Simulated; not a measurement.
# Gd(NCS)3 in a box, plane waves

DFT PBE, spin-orbit coupling, plane waves, PAW, molecule in a box. The geometry was relaxed with Gaussian bases (PBE; Gd lcecp-1-SVP with ECP53, N def2-SVP, C def2-SVP, S def2-SVP).

```yaml
crystal:
  lattice:
    - [16.53, 0.0, 0.0]
    - [0.0, 17.7, 0.0]
    - [0.0, 0.0, 9.0]
  atoms:
    - { symbol: Gd, position: [0.4241458, 0.49996158, 0.5], spin: 7.0, spin_axis: [0.0, 0.0, 1.0] }
    - { symbol: "N", position: [0.55816455, 0.49996045, 0.5] }
    - { symbol: C, position: [0.63193103, 0.49995989, 0.5] }
    - { symbol: S, position: [0.72796794, 0.49995932, 0.5] }
    - { symbol: "N", position: [0.35713672, 0.60835367, 0.5] }
    - { symbol: C, position: [0.32025408, 0.66801525, 0.5] }
    - { symbol: S, position: [0.27223654, 0.74568814, 0.5] }
    - { symbol: "N", position: [0.35713491, 0.39157006, 0.5] }
    - { symbol: C, position: [0.32025106, 0.3319096, 0.5] }
    - { symbol: S, position: [0.2722323, 0.25423729, 0.5] }
basis:
  ecutwfc: 420
  ecutrho_ratio: 4
kpoints:
  mp_grid: { grid: [1, 1, 1] }
hamiltonian:
  xc: pbe
scf:
  occupations: { method: gaussian, width: 0.01 }
output:
  forces: true
  eigenvalues: true
  populations: true
  hubbard: { sites: [{ species: Gd, l: f }] }
  write_density: true
  write_potential: true
  elf: true
  volumetric_format: npy
magnetization:
  noncollinear: true
  spin_orbit: true
```

Command:
```sh
dft run input.yaml --threads 4 --pin off --max-ram 8192MiB --backend cpu --events-out ev --progress --plain --runs-dir out
```
It took 92 s on 4 threads of Arm Neoverse V2 (shared host), peak memory 5.1 GiB.

**Question.** How does the SCF go?

**Answer.** 
```
SCF iter   1: F=—  HF=-13961.127091 eV  |F-HF|=—  |Δ(HF+E_count)|=         —  Δρ=5.81e-2
preconditioner: auto → Resta (q_TF=auto, 1.465 Å⁻¹)  ε∞=1.4  [insulator: Δε(μ)=2.513 eV  Ē_g=7.174 eV  σ=0.010 eV  W_gap=1.00  n_s
spin=Noncollinear: Resta preconditioning applied to the charge; magnetization (m_x, m_y, m_z) channels mix plain (no charge-respon
SCF iter   2: F=—  HF=-13949.467940 eV  |F-HF|=—  |Δ(HF+E_count)|=    1.17e1  Δρ=1.33e-2
SCF iter   3: F=—  HF=-13951.644653 eV  |F-HF|=—  |Δ(HF+E_count)|=    2.18e0  Δρ=7.73e-3
...
SCF iter  14: F=—  HF=-13954.205140 eV  |F-HF|=—  |Δ(HF+E_count)|=   2.85e-5  Δρ=3.44e-5
SCF iter  15: F=—  HF=-13954.204947 eV  |F-HF|=—  |Δ(HF+E_count)|=   1.93e-4  Δρ=7.30e-6
SCF iter  16: F=—  HF=-13954.204947 eV  |F-HF|=—  |Δ(HF+E_count)|=   2.53e-7  Δρ=8.30e-6
SCF iter  17: F=—  HF=-13954.204947 eV  |F-HF|=—  |Δ(HF+E_count)|=   2.88e-7  Δρ=3.18e-6
SCF iter  18: F=-13954.204947 eV  HF=-13954.204947 eV  |F-HF|=1.32e-9  |Δ(HF+E_count)|=   5.17e-8  Δρ=4.75e-7
```

**Question.** Which levels lie next to the highest filled one (eV, counted from it)?

**Answer.** Filled: -0.26, -0.25, -0.22, -0.18, -0.18, -0.15, -0.13, -0.10, -0.09, 0.00. Empty: 1.35, 1.39, 1.43, 1.44, 1.59, 1.74, 2.00, 2.44.

**Question.** How is the f shell of Gd1 filled?

**Answer.** Natural occupations, full = 1; spinor: 0.02, 0.02, 0.02, 0.02, 0.02, 0.03, 0.06, 1.00, 1.00, 1.00, 1.00, 1.00, 1.00, 1.00; in all 7.18 e. Spin moment (0.00, 0.00, 6.77) μB, orbital moment (0.00, 0.00, 0.08) μB.

**Question.** What forces are left at this geometry, relaxed with Gaussian bases (eV/Å)?

**Answer.** 
```
Gd  -0.01  0.00  0.00
N    0.55  0.00  0.00
C   -0.55  0.00  0.00
S   -0.29  0.00  0.00
N   -0.27  0.46  0.00
C    0.27 -0.47  0.00
S    0.15 -0.26  0.00
N   -0.27 -0.46  0.00
C    0.27  0.47  0.00
S    0.15  0.26  0.00
```

The open shells may stand above their lowest state.

A frequency check found unstable modes (1, the lowest at -11 cm⁻¹), so the relaxed geometry is a saddle point, or these are noise. An lcecp potential fixes the number of 4f electrons, so in runs with it no electron can move into or out of that shell.
